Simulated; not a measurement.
Reactions of C₃H₅B, SMILES `BCC#C`.

Calculated with an electronic-structure code (gas phase, PBE0-D4/def2-TZVP geometries, no zero-point term in ΔE). CBS: MP2 limit from def2 TZ/QZ plus the TZ coupled-cluster correction, frozen cores. This one scheme is used for every species, atoms too. Functionals use def2-TZVPP. Open shells (•) are unrestricted, without spin–orbit coupling. Spin–orbit coupling would lower the free atoms: a little for B, C. Each species was taken in one conformer, which may not be the lowest.

| reaction | r2SCAN-D4 (kJ/mol) | CCSD(T)/CBS(def2) (kJ/mol) |
| --- | --- | --- |
| `BCC#C` + `CBCC` → `BCCBC` + `C#CC` | 1 | 2 |
| `BCC#C` + `CO[SiH3]` → `B[SiH2]OC` + `C#CC` | 22 | 24 |
| `BCC#C` + `[SiH3]S` → `BC[SiH2]S` + `C#C` | -40 | -43 |
| `BCC#C` → B• + 3 C• + 5 H• | 3673 | 3643 |
| `BCC#C` + `CC(O)F` → `BOC(C)F` + `C#CC` | -137 | -136 |
| `BCC#C` + `O=CO` → `C#CCOC=O` + BH₃ | 103 | 100 |
| `BCC#C` + H₂O → `BO` + `C#CC` | -147 | -140 |
| `BCC#C` + `[OH][Al]([F])[SH]` → `BC[O][Al]([F])[SH]` + `C#C` | 81 | 82 |
| `BCC#C` + `NC(F)S` → `BNC(F)S` + `C#CC` | -138 | -139 |
| `BCC#C` → `BC#C` + `[CH2]` (triplet) | 378 | 404 |

Largest T1 diagnostic: 0.016, for `O=CO`.

Wall times of runs on species here (3 to 15 atoms): PBE0-D4/def2-TZVPP single point (22 runs), 0.2 to 10 s each; PBE0-D4/def2-TZVP vibrational analysis (17 runs), 0.8 s to 3.9 min each. They ran on 2 to 4 threads of various AMD EPYC, Arm Neoverse and Intel Xeon processors (where recorded). Some hosts were shared with other jobs. The program was a development build.
